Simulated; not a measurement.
Consider the atomization: `B[SiH]1CC1=C` → B• + 3 C• + 7 H• + Si•.

Isolated molecules relaxed with PBE0-D4/def2-TZVP; ΔE leaves out vibrations. CBS: MP2 limit from def2 TZ/QZ plus the TZ coupled-cluster correction, frozen cores. This one scheme is used for every species, atoms too. DFT in def2-TZVPP. B3LYP here is the variant with VWN-RPA as its local correlation; programs differ in this. No spin–orbit coupling; open shells (•) take unrestricted orbitals. Spin–orbit coupling would lower the free atoms: a little for B, C, Si.

```
             level  ΔE (kJ/mol)  difference from CCSD(T)/CBS
            PBE-D4       4618.8                        127.6
         r2SCAN-D4       4547.5                         56.3
           PBE0-D4       4551.9                         60.7
          B3LYP-D4       4523.0                         31.8
           ωB97X-V       4517.9                         26.7
           ωB97M-V       4521.1                         29.9
            B2PLYP       4468.5                        -22.7
               PBE       4594.2                        103.0
            r2SCAN       4541.3                         50.1
              PBE0       4531.0                         39.8
             B3LYP       4483.4                         -7.8
     HF/def2-TZVPP       3370.7                      -1120.5
    MP2/def2-TZVPP       4448.9                        -42.3
SCS-MP2/def2-TZVPP       4429.0                        -62.2
   CCSD/def2-TZVPP       4319.4                       -171.8
CCSD(T)/def2-TZVPP       4388.0                       -103.2
     HF/def2-QZVPP       3375.3                      -1115.9
    MP2/def2-QZVPP       4509.6                         18.4
SCS-MP2/def2-QZVPP       4497.3                          6.1
      HF/CBS(def2)       3376.1                      -1115.1
     MP2/CBS(def2)       4552.0                         60.8
    CCSD/CBS(def2)       4422.5                        -68.7
       CCSD(T)/CBS       4491.2                            0
```

Largest T1 diagnostic among the species: 0.016.

From PBE to PBE0 (25 % exact exchange), in def2-TZVPP and without D4, ΔE moves by −63.2 kJ/mol: exact exchange takes away binding that semilocal exchange gives to molecules. In def2-TZVPP, CCSD(T) changes the Hartree–Fock value by +1017.3 kJ/mol (the triples alone add +68.7 kJ/mol) and MP2 changes it by +1078.2 kJ/mol; breaking electron pairs costs correlation energy, which Hartree–Fock lacks. The D4 term adds +39.6 kJ/mol with B3LYP and +20.9 kJ/mol with PBE0; it sums over pairs of atoms, weighted by their polarisabilities, and B3LYP, whose exchange is more repulsive, gets the larger term.

For atomizations the MP2-based limit and the directly extrapolated one differ by several kJ/mol either way, and by 10 to 25 for some Ge, Se and Sn compounds, so smaller differences from it don't rank the levels.

Wall-clock times of runs on species here (12 atoms): PBE0-D4/def2-TZVPP single point, 2.4 s; B3LYP-D4/def2-TZVPP single point, 3.9 s; r2SCAN-D4/def2-TZVPP single point, 4.1 s; wB97M-V/def2-TZVPP single point, 9 s; MP2/def2-QZVPP single point, 19 s; CCSD(T)/def2-TZVPP single point, 1.7 min. They ran on 4 threads of Arm Neoverse V2. The hosts were shared, and the program was a development build.
